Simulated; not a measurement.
The numbers below are computed, except where a source is named.
Zr4+, 36 electrons, occupied as [Ar] 3d10 4s2 4p4 5p2 (not the ground configuration). Code: a radial shooting solver on a logarithmic mesh with Libxc functionals. Model: scalar-relativistic Kohn-Sham, TASK exchange with Perdew-Wang LDA correlation, spin-polarised, spherical densities, finite nucleus; open shells are filled with parallel spins first (spin-orbit coupling, left out, can overturn this in heavy ions); meta-GGA in the generalised Kohn-Sham scheme; Fermi nuclear charge, rms radius 4.2694 fm.

Unscreened Slater integrals over Kohn-Sham orbitals (hartree). They are taken over the spin-up orbitals.

F0(5p,5p): 0.31155
F2(5p,5p): 0.17381
F0(5p,4p): 0.38457
F2(5p,4p): 0.10948
G0(5p,4p): 0.023408
G2(5p,4p): 0.030815
F0(5p,4s): 0.38873
G1(5p,4s): 0.033154
F0(5p,3d): 0.42017
F2(5p,3d): 0.044614
G1(5p,3d): 0.012748
G3(5p,3d): 0.012787
F0(4p,4p): 0.71700
F2(4p,4p): 0.38090
F0(4p,4s): 0.74515
G1(4p,4s): 0.50922
F0(4p,3d): 0.92198
F2(4p,3d): 0.22224
G1(4p,3d): 0.074435
G3(4p,3d): 0.071490
F0(4s,4s): 0.77763
F0(4s,3d): 0.98528
G2(4s,3d): 0.085925
F0(3d,3d): 2.0225
F2(3d,3d): 0.99071
F4(3d,3d): 0.62824

Derived for the open shells (J is the average intra-shell exchange parameter used in DFT+U). 4p: J = F2/5 = 0.07618 hartree. 5p: J = F2/5 = 0.03476 hartree.

Time and hardware: the calculation behind this took 0.22 s of wall time on one thread (processor not recorded).
